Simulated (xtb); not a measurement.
CH$_{3}$S (SMILES [CH2-]S), charge -1, singlet, geometry from GFN2-xTB, atoms displaced at random by about 0.06 Å a coordinate; GFN2-xTB (xtb).

Starting point, a job that works:

Input for xtb:
```
$ xtb mol.xyz --gfn 2 --chrg -1 --uhf 0 --opt --json

# file mol.xyz
5

C     -0.12104359     1.11674625     0.01551224
S     -0.05823596    -0.45029193     0.02263675
H      1.22383260    -1.11046128    -0.00311042
H      0.28348528     1.44494417     1.01485759
H      0.36706657     1.61774629    -0.83495657
```

It converges to -7.02605 Eh.

Edit:
```diff
-$ xtb mol.xyz --gfn 2 --chrg -1 --uhf 0 --opt --json
+$ xtb mol.xyz --gfn 3 --chrg -1 --uhf 0 --opt --json
```

**Question.** Predict the outcome of the edited job.

**Answer.** --gfn 3 names no method. The program accepts it and gives the same energy as the correct input, -7.02605 Eh, so here the slip does no harm.

Edit:
```diff
-$ xtb mol.xyz --gfn 2 --chrg -1 --uhf 0 --opt --json
+$ xtb mol.xyz --gfn 2 --chrg -1 --uhf 0 --opt --optimise --json
```

**Question.** Predict the outcome of the edited job.

**Answer.** An option is misspelt. The program ignores the option; the run is otherwise unchanged.

Edit:
```diff
-$ xtb mol.xyz --gfn 2 --chrg -1 --uhf 0 --opt --json
+$ xtb mol.xyz --gfn 2 --chrg -1 --uhf 0 --opt --iterations 3 --json
```

**Question.** What does the program do after this edit?

**Answer.** --iterations 3 is too few SCF cycles. The run doesn't converge: `-1- scf: Self consistent charge iterator did not converge`.
